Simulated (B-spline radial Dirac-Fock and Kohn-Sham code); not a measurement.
# How the binding energies of Hs⁹⁸⁺ add up

System: Hs⁹⁸⁺, [He] 2s2 2p6 (predicted ground configuration); nuclear rms radius 5.9666 fm (A = 269).

Model: multi-electron Dirac-Fock with separately optimised hole states, Breit and Lamb-shift corrections added in first order. Program: a radial atomic solver. The model has no electron correlation. Energies are counted from the vacuum level.

All terms are in eV, carry their sign (relaxation lowers the binding energy) and add up to the binding energy; ⟨r⟩ is the mean radius of the orbital in the initial state.

| subshell | −ε (Koopmans) | relaxation | Gaunt | retardation | self-energy | vacuum polarisation | binding energy | ⟨r⟩ (bohr) |
| --- | --- | --- | --- | --- | --- | --- | --- | --- |
| K (1s) | 186182.1 | -35.29 | -883.87 | 75.17 | -689.22 | 224.92 | 184873.8 | 0.011 |
| L1 (2s) | 45991.7 | -4.06 | -113.11 | 8.08 | -132.46 | 43.05 | 45793.2 | 0.043 |
| L2 (2p1/2) | 45132.2 | -7.44 | -194.67 | 11.60 | -27.66 | 9.93 | 44924.0 | 0.033 |
| L3 (2p3/2) | 36025.6 | -3.12 | -101.69 | 27.98 | -14.51 | -0.55 | 35933.7 | 0.046 |

For the deepest level, K (1s), the Breit terms make up -0.437 % of the binding energy, QED -0.251 % and orbital relaxation -0.019 %.

Spin-orbit splittings: 2p 8990.2 eV.

Going to the tabulated ground configuration of the next ion removes an electron from L3 (2p3/2), computed at 35933.7 eV. NIST lists 35900 ± 500 eV as the ionisation energy of this species (theoretical), -33.70 eV from the computed value, within the stated uncertainty.
